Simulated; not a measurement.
Starting geometry of a relaxation: SiFCl3, start shape: square pyramidal with the centre at the apex.

```xyz
5

Si     0.0000    -0.0850     0.7106
Cl     2.0111    -0.0850    -0.2272
Cl     0.0000     1.9261    -0.2272
Cl    -2.0111    -0.0850    -0.2272
F      0.0000    -1.6712    -0.0291
```
Charge 0, spin multiplicity 1.

Question: Where does a relaxation with B3LYP (VWN5)/def2-TZVP, restricted take it?

Answer: After 12 energy evaluations the energy has fallen by 599.6 kJ/mol and the intended bonds are there, in a shape that is tetrahedral. The end point (C3v): minimum.

Final distances Si1–Cl2 2.028 Å, Si1–Cl3 2.028 Å, Si1–Cl4 2.028 Å, Si1–F5 1.581 Å; angles at Si1 108, 108, 108, 111, 111, 111°.

Bonds are judged by distance (1.2 times the sum of covalent radii, 1.32 for bridging hydrogen, 1.5 where pieces are held stiffly; atoms across a flat four-ring of two O, N, S or halogen bridges, and doubly bridged s-block atoms, are not joined).
